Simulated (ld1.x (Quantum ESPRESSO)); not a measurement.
# lawrencium: one change to an ultrasoft potential, before and after

ld1.x (Quantum ESPRESSO) 7.5 input, shortened:

```
&input
   title='Lr', zed=103., rel=1, dft='PBE', iswitch=3,
   config='[Rn] 5f14 6d0 7s2 7p0'
 /
 &inputp
   pseudotype=3, tm=.true., lloc=-2, rcloc=2.20,
   nlcc=.false.,
   which_augfun='PSQ', rmatch_augfun_nc=.true.
 /
8
7S  1  0   2.00   0.00  2.90  3.20  0.0
7S  1  0   0.00  -0.45  2.90  3.20  0.0
7P  2  1   0.00   0.00  2.55  3.35  0.0
7P  2  1   0.00   4.45  2.55  3.35  0.0
6D  3  2   0.00   0.00  2.85  3.00  0.0
6D  3  2   0.00   1.65  2.85  3.00  0.0
5F  4  3  14.00   0.00  1.25  1.55  0.0
5F  4  3   0.00  -1.10  1.25  1.55  0.0
 &test
   configts(1)='5f14 6d0 7s2 7p0'
 /
```

All-electron outer shells of the reference configuration (PBE, scalar-relativistic, ld1.x):

```
shell  level (eV)  outermost node (bohr)  outermost maximum (bohr)
   6s      -79.08                   0.62                      1.07
   6p      -37.73                   0.72                      1.32
   5f      -19.72                   0.35                      0.76
   7s      -11.47                   1.40                      2.76
   6d       -8.02                   0.86                      1.99
   7p       -5.94                   1.83                      3.92
```

Change: local potential all-electron potential smoothed inside 3.02 bohr (lloc = -2).

Cutoffs: the cutoffs (Ry, on a coarse ladder) from which the occupation-weighted sum of valence levels, in a spherical-Bessel basis at the reference potential, stays within 10 and 1 mRy of its value at 400 Ry; they do not see the model core or the augmentation charge, which bear on the density cutoff. Errors are all-electron minus pseudo energies relative to the spin-unpolarised reference configuration.

**Question.** What does the change do?

**Answer.** The potential gets neither clearly harder nor softer (80 Ry and 140 Ry → 80 Ry and 140 Ry); of the 7 tests that both files solve, the error grows in 3 and shrinks in 1 by more than 15 % and 0.3 meV (median size 42.4 → 42.2 meV); the range in which the d phases agree widens (upper end 2.4 → 4.7); neither file shows a bound ghost.

```csv
quantity,base,changed
"cutoff, loose",80 Ry,80 Ry
"cutoff, tight",140 Ry,140 Ry
bound ghosts,none,none
"error for 5f14 6d0 7s2 7p1, meV [ΔE -3.86 eV]",+13,+13
"error for 5f14 6d0 7s1 7p0, meV [ΔE 14.82 eV]",+42,+42
"error for 5f14 6d0 7s0 7p0, meV [ΔE 36.72 eV]",+320,+319
"error for 5f14 6d0.5 7s1.5 7p1, meV [ΔE -2.04 eV]",-4.5,-5.2
"error for 5f13 6d1 7s2 7p0, meV [ΔE 13.71 eV]",-26,-168
"error for 5f13 6d1 7s2 7p1, meV [ΔE 9.60 eV]",+106,-20
"error for 5f13 6d0 7s2 7p1, meV [ΔE 17.43 eV]",-321,-467
s: phases at 3.66 bohr within 0.05 rad from the reference energy up to (Ry; the scan ends near 5),0.8,1.4
p: phases at 3.66 bohr within 0.05 rad from the reference energy up to (Ry; the scan ends near 5),2.3,2.3
d: phases at 3.66 bohr within 0.05 rad from the reference energy up to (Ry; the scan ends near 5),2.4,4.7
f: phases at 3.66 bohr within 0.05 rad from the reference energy up to (Ry; the scan ends near 5),n/a,n/a
lowest overlap eigenvalue by channel,"s 0.33, p 0.08, d 0.87, f 1.00","s 0.37, p 0.14, d 0.87, f 1.00"
```

Timing: of two timed runs behind this, the shorter took 2.8 s of wall time and the longer 4.2 s, on one thread (processor not recorded).
